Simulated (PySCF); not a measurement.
Isomers of C7H8, one conformer each. Computed with core-valence-separated Tamm–Dancoff BHandHLYP/aug-pcX-1 (pcseg-1 on H) in PySCF, non-relativistic, gas phase, PBE0-D3(BJ)/def2-SVP geometry. No empirical shift is added; at this level the pattern usually sits a few eV under experiment.

P. `C1=CC=CCC=C1`
Q. `C#CC#CCCC`
R. `[C@H]12[C@H]3[C@H]4[C@@H]2[C@@H]1C[C@H]43`

Main lines, eV (oscillator strength):
1. C K: 283.2 (0.058), 283.2 (0.059), 283.4 (0.121), 283.6 (0.015), 283.7 (0.076)
2. C K: 282.4 (0.121), 282.6 (0.103), 282.9 (0.112), 285.1 (0.021), 285.7 (0.026)
3. C K: 285.6 (0.013), 285.8 (0.021), 285.8 (0.068), 286.1 (0.021), 286.2 (0.110)
Listed: the first five lines at most of each edge with a tenth or more of its strongest line's intensity; roots within 0.03 eV on the same or equivalent atoms are summed. Only the lowest roots were sought, and the top ones are left out.

Problem. Which spectrum belongs to which isomer?

Solution. 1 = Q, 2 = P, 3 = R.
- P: first C line listed at 282.4 eV, hole on the alkene CH carbon.
- Q: first C line listed at 283.2 eV, hole on the terminal alkyne carbon (1s→π*).
- R: first C line listed at 285.6 eV, hole on the ring CH2 carbon.

Problem. What are the ground-state energies of the isomers at BHandHLYP/aug-pcX-1 (pcseg-1 on H), relative to the lowest?

Solution. P 0.0, Q 193.4, R 160.8 kJ/mol (electronic energies on these geometries, no dispersion or zero-point terms).

Cost: 3 timed runs behind this (inputs of 15 atoms) needed 39 to 80 s of wall time each, on one thread (processor not recorded).
